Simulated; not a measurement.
Results of a calculation; reference values are marked as such.
U19+, 73 electrons, occupied as [Xe] 4f14 5d5. Level of theory: Dirac Kohn-Sham, PBE, spin-unpolarised, spherical densities, point nucleus; open shells are shared between the two j in proportion to 2j + 1 (a radial shooting solver on a logarithmic mesh with Libxc functionals).

Normalised radial functions P(r) = r R(r) (large component), r in bohr:

r,5p1/2
0.001217,0.0325
0.001598,0.0419
0.002081,0.0541
0.002731,0.0710
0.003556,0.0931
0.004668,0.1236
0.006078,0.1626
0.007978,0.2139
0.01039,0.2745
0.01363,0.3435
0.01775,0.4054
0.0233,0.4399
0.03035,0.4096
0.03983,0.2711
0.05186,0.0140
0.06808,-0.3274
0.08864,-0.5810
0.1164,-0.5333
0.1515,-0.0728
0.1989,0.5934
0.259,0.8694
0.3399,0.3408
0.4426,-0.6851
0.5809,-1.4276
0.7564,-1.3381
0.9929,-0.7217
1.293,-0.2280
1.697,-0.0353
2.21,-0.0025

5p1/2: eigenvalue -613.69 eV, 3 radial nodes at r = 0.0525, 0.156, 0.373 bohr, <r> = 0.668 bohr, 90 % of the charge inside 0.943 bohr.

The calculation behind this needed 0.16 s on one thread (processor not recorded).
